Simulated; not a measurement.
C2F3O2, charge -1, singlet, at a GFN2-xTB geometry (a state made from the parent by changing its charge) (a gas-phase anion, which may not be bound at this level), with bond 7-4 at 1.4 times its length; CASSCF(4,6)/STO-3G run with an electronic-structure code.

Here is a job for the program.
Input:
```yaml
crystal:
  periodic: [false, false, false]
  atoms:
    - {symbol: O, position_ang: [1.46101016, -1.26102794, 0.18822187]}
    - {symbol: C, position_ang: [1.11665491, -0.10484323, 0.01133999]}
    - {symbol: O, position_ang: [1.70531223, 0.94873498, -0.15692399]}
    - {symbol: C, position_ang: [-0.52727249, 0.05931565, -0.00495024]}
    - {symbol: F, position_ang: [-1.12308749, -0.41584821, 1.12073060]}
    - {symbol: F, position_ang: [-0.96724476, 1.33665603, -0.12299411]}
    - {symbol: F, position_ang: [-1.35302844, -0.88173358, -1.43976326]}
basis:
  gaussian:
    orbitals: STO-3G
hamiltonian:
  xc: hf
total_charge: -1
magnetization: {spin_polarized: false}
correlation: {active_space: {window: {electrons: 4, orbitals: 6}}}
```

What the program printed (banner, timings and long lists left out):

```
Functional definition: HF
509 factors; integrals over basis functions are off by at most 3.5e-5 eV
mean field evaluation 1: about -14036.8061 eV, gradient 5.9e1 eV
mean field evaluation 2: about -14037.0517 eV, gradient 5.9e1 eV
mean field evaluation 4: about -14050.0638 eV, gradient 3.3e0 eV
mean field evaluation 8: about -14050.1351 eV, gradient 1.9e-1 eV
mean field -14050.13537696 eV, -516.3329515794 hartree, gradient 2.2e-6 eV, S^2 0.000000; 0 other end points of the search recorded, 0 dependent functions left out
reference -14050.13537696 eV, -516.3329515794 hartree; 28, 28 occupied and 7, 7 virtual orbitals, 509 factors
state -14053.27796852 eV, -516.4484396892 hartree
Total energy: -14053.27796852 eV, -516.4484396892 hartree
```
